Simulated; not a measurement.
Ionisation ladder of gadolinium, from Gd XXIII to Gd XLIV. Each ion is in the ground configuration listed by NIST, and IE = E(next ion) - E(this ion). All-electron calculation, Dirac Kohn-Sham, PBE, spin-unpolarised, spherical densities, point nucleus; open shells are shared between the two j in proportion to 2j + 1. Program: a radial shooting solver on a logarithmic mesh with Libxc functionals.

species,configuration,"IE, Delta-SCF (eV)",<r> HOMO (bohr),"IE, NIST (eV)",kind,error (eV)
Gd XXIII,[Kr] 4d6,724.73,0.560,719,theory,+5.7
Gd XXIV,[Kr] 4d5,765.32,0.554,761,theory,+4.3
Gd XXV,[Kr] 4d4,806.53,0.548,810,theory,-3.5
Gd XXVI,[Kr] 4d3,848.33,0.542,851,theory,-2.7
Gd XXVII,[Kr] 4d2,890.71,0.537,895,theory,-4.3
Gd XXVIII,[Kr] 4d1,933.66,0.531,937,theory,-3.3
Gd XXIX,[Kr],1117.0,0.524,1100,theory,+17.0
Gd XXX,[Ar] 3d10 4s2 4p5,1161.2,0.520,1142,theory,+19.2
Gd XXXI,[Ar] 3d10 4s2 4p4,1205.8,0.516,1189,theory,+16.8
Gd XXXII,[Ar] 3d10 4s2 4p3,1250.6,0.512,1233,theory,+17.6
Gd XXXIII,[Ar] 3d10 4s2 4p2,1295.7,0.509,1321,theory,-25.3
Gd XXXIV,[Ar] 3d10 4s2 4p1,1340.9,0.505,1368,theory,-27.1
Gd XXXV,[Ar] 3d10 4s2,1491.2,0.486,1481,theory,+10.2
Gd XXXVI,[Ar] 3d10 4s1,1538.1,0.483,1532.3,semi-emp.,+5.8
Gd XXXVII,[Ar] 3d10,2634.9,0.216,2621,theory,+13.9
Gd XXXVIII,[Ar] 3d9,2740.5,0.213,2720,theory,+20.5
Gd XXXIX,[Ar] 3d8,2847.7,0.211,2827,theory,+20.7
Gd XL,[Ar] 3d7,2956.3,0.209,2941,theory,+15.3
Gd XLI,[Ar] 3d6,3066.4,0.207,3050,theory,+16.4
Gd XLII,[Ar] 3d5,3178.0,0.206,3160,theory,+18.0
Gd XLIII,[Ar] 3d4,3291.0,0.204,3312,theory,-21.0
Gd XLIV,[Ar] 3d3,3405.3,0.202,3424,theory,-18.7

Reference values: NIST Atomic Spectra Database (exp. = measured, semi-emp. = semi-empirical, theory = theoretical value adopted there). The ionisation energy per charge of the ion left behind rises most, in proportion, at Gd XXXVII ([Ar] 3d10), from 42.725 to 71.212 eV. Spin polarisation and multiplet splitting are left out, so open shells lie too high by an amount that depends on their filling. Sharing an open shell by 2j + 1 raises it above the true ground level by a part of the spin-orbit splitting, which enters the differences from NIST.

Beside tabulated values, note that spin-unpolarised runs miss the spin-polarisation part of the exchange energy of open shells.

Cost: 23 timed runs behind this took 0.08 to 0.13 s of wall time each (median 0.1 s), on one thread (processor not recorded).
